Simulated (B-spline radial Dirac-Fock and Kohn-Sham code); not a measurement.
## Elastic scattering of 13.9 keV electrons by neutral lawrencium

Calculated with a radial finite-basis atomic code, using relativistic (Dirac) partial waves in the static field of the Dirac-Fock atom with Furness-McCarthy exchange, without polarisation or absorption potentials.

The run's input, task.json:

```json
{"items": [{
  "Z": 103,
  "q": 0,
  "cfg": [[1, 0, 2], [2, 0, 2], [2, 1, 6], [3, 0, 2], [3, 1, 6], [3, 2, 10], [4, 0, 2], [4, 1, 6], [4, 2, 10], [4, 3, 14], [5, 0, 2], [5, 1, 6], [5, 2, 10], [5, 3, 14], [6, 0, 2], [6, 1, 6], [7, 0, 2], [7, 1, 1]],
  "A": 266,
  "rrms": 5.9465,
  "do": "elastic",
  "energies": [[13900.0, 0]],
  "theta": [5, 10, 15, 20, 25, 30, 35, 40, 45, 50, 55, 60, 65, 70, 75, 80, 85, 90, 95, 100, 105, 110, 115, 120, 125, 130, 135, 140, 145, 150, 155, 160, 165, 170, 175]
}]}
```

Command: `python xray2_run.py task.json out`

```tsv
θ (°)	dσ/dΩ (a₀²/sr)	Sherman function
5	22.3	0.000
10	2.94	-0.001
15	0.930	0.002
20	0.397	0.011
25	0.202	0.021
30	0.118	0.018
35	0.0769	-0.002
40	0.0536	-0.037
45	0.0396	-0.074
50	0.0307	-0.097
55	0.0246	-0.092
60	0.0201	-0.058
65	0.0166	0.004
70	0.0137	0.085
75	0.0113	0.176
80	0.00922	0.266
85	0.00747	0.340
90	0.00603	0.380
95	0.00491	0.363
100	0.00414	0.264
105	0.00371	0.083
110	0.00361	-0.139
115	0.00384	-0.330
120	0.00435	-0.445
125	0.00512	-0.485
130	0.00609	-0.474
135	0.00720	-0.434
140	0.00841	-0.382
145	0.00964	-0.327
150	0.0108	-0.273
155	0.0120	-0.221
160	0.0129	-0.172
165	0.0138	-0.127
170	0.0144	-0.083
175	0.0147	-0.041
```

The total elastic cross section is 3.47 a₀², the first transport cross section 0.142 a₀² and the second, weighted with (3/2) sin²θ, 0.221 a₀². The mean deflection is ⟨1 − cos θ⟩ = 0.0409, and 1.2 % of the collisions scatter beyond 90°.

On this grid of angles the cross section has a minimum near 110°.
